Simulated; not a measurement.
Gas-phase electronic energies from the program, PBE0-D4/def2-TZVP geometries. CBS: MP2 limit from def2 TZ/QZ plus the TZ coupled-cluster correction, frozen cores. This one scheme is used for every species. DFT in def2-TZVPP. Scalar relativity is left out up to krypton. One conformer a species, not always the lowest.

Reaction (ligand exchange at the Si–N bond): `C[SiH2][NH][ZnH]` + `N[SiH](O)O` → `C[SiH2]N[SiH](O)O` + `[NH2][ZnH]`

```csv
level,ΔE (kJ/mol)
PBE-D4,7.4
PBE0,8.4
HF/def2-QZVPP,9.5
MP2/CBS(def2),9.1
```

Question: What does CCSD(T)/CBS give? (Estimate.)

Answer: Computed: +8.8 kJ/mol. The listed levels differ from it by -1.4, -0.4, 0.7, 0.3 kJ/mol.

Largest T1 diagnostic among the species: 0.016.

Wall times of runs on species here: PBE0-D4/def2-TZVP vibrational analysis (3 runs), 24 s to 2.6 min each. They ran on 2 to 4 threads of AMD EPYC 7R13 or Intel Xeon Platinum 8488C (where recorded). Some shared hosts; development build.
